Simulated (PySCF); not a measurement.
Run record: excited-state job, `C[SiH]1CCOCC1`.

Computed with TDDFT CAM-B3LYP/def2-SVPD, vertical, gas phase, core orbitals frozen in the response (PySCF 2.14.0, density-fitted response routines). Geometry: GFN2-xTB. A driver script takes a list of jobs; this job's settings line and coordinates (Å) are shown.

Command:
```bash
OMP_NUM_THREADS=1 python probes_run.py task.json out
```

Input:
```
{"job": {"kind": "uv", "xc": "CAM-B3LYP", "basis": "def2-SVPD", "nstates": 8, "ntriplets": 3}, "charge": 0, "multiplicity": 1}
C      2.652736     0.058430     0.021081
Si     0.840511     0.036684    -0.535054
C     -0.157726     1.476045     0.210839
C     -1.648502     1.146618     0.124284
O     -2.000075    -0.067431     0.743787
C     -1.596263    -1.223427     0.049426
C     -0.091856    -1.490947     0.114578
H      3.151201     0.957049    -0.324721
H      2.745088     0.024496     1.102035
H      3.190010    -0.792465    -0.382544
H      0.743044     0.083947    -2.008217
H      0.102740     1.623585     1.259826
H      0.019217     2.420680    -0.301784
H     -1.958484     1.127072    -0.932711
H     -2.241208     1.906546     0.642878
H     -2.152968    -2.040170     0.519588
H     -1.910168    -1.151598    -1.004239
H      0.125271    -2.391545    -0.458413
H      0.177631    -1.694318     1.151900
```

Output:
```
coarse grid: 15584 points
cycle   1  E = -561.8874515158  dE =  8.107e-01  |g| = 6.198e-01  |ddm| = 5.975e+00
cycle   2  E = -561.8706239244  dE =  1.683e-02  |g| = 7.270e-01  |ddm| = 1.590e+00
cycle   3  E = -561.9690687063  dE = -9.844e-02  |g| = 8.461e-02  |ddm| = 8.638e-01
cycle   4  E = -561.9702979629  dE = -1.229e-03  |g| = 3.277e-02  |ddm| = 1.360e-01
cycle   5  E = -561.9705526948  dE = -2.547e-04  |g| = 4.816e-03  |ddm| = 4.979e-02
cycle   6  E = -561.9705584767  dE = -5.782e-06  |g| = 9.407e-04  |ddm| = 1.145e-02
final grid: 143640 points
cycle   7  E = -562.0674227512  dE = -4.239e-05  |g| = 4.213e-03  |ddm| = 7.933e-02
cycle   8  E = -562.0674229298  dE = -1.786e-07  |g| = 4.384e-03  |ddm| = 1.299e-02
cycle   9  E = -562.0674271387  dE = -4.209e-06  |g| = 4.882e-04  |ddm| = 5.265e-03
cycle  10  E = -562.0674271774  dE = -3.868e-08  |g| = 2.331e-04  |ddm| = 8.663e-04
cycle  11  E = -562.0674271888  dE = -1.138e-08  |g| = 2.597e-05  |ddm| = 3.506e-04
cycle  12  E = -562.0674271890  dE = -1.913e-10  |g| = 9.053e-06  |ddm| = 6.589e-05
converged SCF energy = -562.0674271890

Static polarisability (au): isotropic 87.180, principal 76.804 87.780 96.956

Singlet excitations
state   eV       nm        f      main configurations
  1   7.1753    172.8   0.01076   H->L+1 0.76, H->L 0.13
  2   7.7388    160.2   0.05841   H->L 0.69, H->L+1 0.10
  3   7.7664    159.6   0.00280   H->L+2 0.72, H-1->L 0.14
  4   7.9095    156.8   0.02588   H->L+3 0.79, H->L+6 0.08
  5   7.9530    155.9   0.02199   H-1->L+1 0.61, H->L+2 0.16, H-1->L 0.10
  6   8.0518    154.0   0.02249   H-1->L 0.63, H-1->L+1 0.17
  7   8.1209    152.7   0.00359   H-1->L+2 0.52, H-2->L+1 0.27, H-2->L 0.09
  8   8.3252    148.9   0.02742   H-2->L+1 0.24, H->L+5 0.23, H-1->L+2 0.15

Triplet excitations (Tamm-Dancoff, eV): 7.0145 7.5870 7.5894
```

The SCF starts on a coarse grid where the log names one; the energy can jump when the final grid takes over, and dE then counts from the start density on the new grid. H and L stand for HOMO and LUMO; the number after each pair is its weight.

Problem. Give S1 in cm⁻¹ and kJ/mol.

Solution. 7.1753 eV × 8065.54 = 57873 cm⁻¹; × 96.485 = 692.3 kJ/mol.

Problem. Give the mean polarisability as a volume in Å³, and the ratio of the largest to the smallest principal value.

Solution. 87.180 au × 0.148185 = 12.92 Å³; 96.956/76.804 = 1.26.

In short: HOMO -8.68 eV, LUMO 1.35 eV; lowest singlet 7.18 eV; lowest triplet 7.01 eV (Tamm–Dancoff); mean polarisability 87.2 au.

On one thread, Intel Xeon Platinum 8375C at 2.90 GHz (x86_64), no GPU, shared host, this took 62 s of wall time and 1.2 GiB of memory at its peak.

One conformer stands for the species.
Labels such as C1 count atoms from 1, the log's own numbers from 0.
